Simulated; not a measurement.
Reactions of C$_{2}$H$_{8}$SSi$_{2}$ (`[SiH3][SiH2]CC=S`).

Program: an electronic-structure code. Geometries: PBE0-D4/def2-TZVP. ΔE: electronic, gas phase. CCSD(T)/CBS adds triple-zeta CCSD(T) − MP2 to the extrapolated MP2 energy (def2 sets, frozen cores). This one scheme is used for every species. DFT in def2-TZVPP. For Se outer-core shells are correlated without core-valence functions, which leaves a few kJ/mol of doubt a bond. Scalar relativity is left out up to krypton. Each species was taken in one conformer, which may not be the lowest.

| reaction | CCSD(T)/CBS(def2) (kJ/mol) |
| --- | --- |
| `[SiH3][SiH2]CC=S` + NH₃ → `N[SiH2][SiH3]` + `CC=S` | -32 |
| `[SiH3][SiH2]CC=S` + HCl → `[SiH3][SiH2]CCl` + `C=S` | ? |
| `[SiH3][SiH2]CC=S` + CH₃OH → `COCC=S` + `[SiH3][SiH3]` | ? |
| `[SiH3][SiH2]CC=S` + `OCF` → `FCO[SiH3]` + `[SiH3]CC=S` | -76 |
| `[SiH3][SiH2]CC=S` + `O[SiH2][SiH2]O` → `O[SiH2][SiH2]O[SiH3]` + `[SiH3]CC=S` | -98 |
| `[SiH3][SiH2]CC=S` + `B[SeH]` → `B[Se][SiH2][SiH3]` + `CC=S` | -57 |
| `[SiH3][SiH2]CC=S` + `[NH2][AlH2]` → `[AlH2][NH][SiH2][SiH3]` + `CC=S` | -44 |
| `[SiH3][SiH2]CC=S` + `BN` → `BN[SiH2][SiH3]` + `CC=S` | -29 |
| `[SiH3][SiH2]CC=S` + `NC(N)S` → `NC(S)N[SiH3]` + `[SiH3]CC=S` | -45 |
| `[SiH3][SiH2]CC=S` + CH₃OH → `CO[SiH3]` + `[SiH3]CC=S` | ? |

(1) Fill in the missing values. (Estimate.)

Largest T1 diagnostic: 0.016, for `C=S`.

Answers

(1) The program gave: `[SiH3][SiH2]CC=S` + HCl → `[SiH3][SiH2]CCl` + `C=S`: +65.6 kJ/mol; `[SiH3][SiH2]CC=S` + CH₃OH → `COCC=S` + `[SiH3][SiH3]`: +81.3 kJ/mol; `[SiH3][SiH2]CC=S` + CH₃OH → `CO[SiH3]` + `[SiH3]CC=S`: -82.0 kJ/mol.

Wall times of runs on species here (2 to 13 atoms): PBE0-D4/def2-TZVPP single point (24 runs), 0.2 to 7.5 s each; PBE0-D4/def2-TZVP vibrational analysis (20 runs), 1.5 s to 4.2 min each. They ran on 2 to 4 threads of various AMD EPYC, Arm Neoverse and Intel Xeon processors (where recorded). Some hosts were shared, so the times are rough. The program was a development build.
